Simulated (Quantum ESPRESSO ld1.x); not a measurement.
The numbers below are computed, except where a source is named.
All-electron atom: No2+ in [Rn] 5f14 (the NIST ground configuration). Code: ld1.x of Quantum ESPRESSO 7.5. Model: scalar-relativistic Kohn-Sham, BLYP, spin-unpolarised, spherical densities, point nucleus.

Radial electron density D(r) = 4 pi r^2 rho(r):

r (bohr)  D(r) (e/bohr)
0.001027          41.00
0.001186          48.03
0.00137           55.97
0.001582          64.82
0.001842          75.12
0.002127          85.67
0.002457          96.80
0.00286           108.8
0.003303          120.1
0.003814          130.7
0.004441          140.4
0.005128          147.5
0.005923          152.0
0.00684           153.4
0.007963          151.5
0.009196          146.8
0.01062           140.7
0.01236           134.7
0.01428           131.8
0.01649           134.1
0.0192            143.8
0.02217           159.4
0.0256            178.4
0.02957           196.0
0.03442           206.5
0.03976           204.6
0.04591           192.1
0.05345           174.5
0.06173           164.4
0.07129           168.1
0.083             185.1
0.09585           200.7
0.1107            200.8
0.1278            180.3
0.1488            149.7
0.1719            132.8
0.1985            137.1
0.2311            150.9
0.2669            149.8
0.3082            125.8
0.3588            89.26
0.4144            64.14
0.4786            55.60
0.5527            55.76
0.6434            53.53
0.7431            45.79
0.8582            35.91
0.999             26.92
1.154             20.50
1.332             15.29
1.551             10.47
1.791             6.613
2.069             3.703
2.389             1.813
2.782            0.7286
3.212            0.2618
3.71            0.07944
4.319           0.01844
4.988          0.003797

D(r) has 5 maxima, at r = 0.00679, 0.0361, 0.103, 0.248, 0.562 bohr, and minima at 0.0145, 0.0643, 0.179, 0.502 bohr, inside which lie 1.81, 10.71, 30.31, 63.49 electrons.

The run behind this needed 0.85 s on one thread of Intel Xeon at 2.6 GHz. The host was shared, so the time is rough.
